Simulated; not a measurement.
Kinetic energies: the exact non-interacting value of the Kohn-Sham orbitals and orbital-free approximations, as 100 (|E| - |E exact|)/|E exact|, negative where the magnitude is too small. Species: Ag [Kr] 4d10 5s1; Yb [Xe] 4f14 6s2. Method: non-relativistic Kohn-Sham, exchange-only B88, spin-polarised, spherical densities, point nucleus; computed with a radial shooting solver on a logarithmic mesh with Libxc functionals. Every spin shell is full or empty, so the densities are truly spherical. Functionals are evaluated on that one density, not self-consistently.

exact (hartree): Ag 5197.77; Yb 13392.3
Thomas-Fermi: Ag -5.39; Yb -4.89
von Weizsacker: Ag -57.60; Yb -62.92
TF + vW: Ag +37.01; Yb +32.19
TF + vW/5: Ag +3.09; Yb +2.52
APBEK: Ag +0.13; Yb -0.02
Perdew 92: Ag -0.67; Yb -0.76
Thakkar: Ag -0.55; Yb -0.81
PG1: Ag +15.45; Yb +13.02
DePristo-Kress: Ag -0.08; Yb -0.26
Ernzerhof: Ag -0.39; Yb -0.55

Time and hardware: of two timed runs behind this, the shorter took 0.25 s of wall time and the longer 0.35 s, on one thread (processor not recorded).
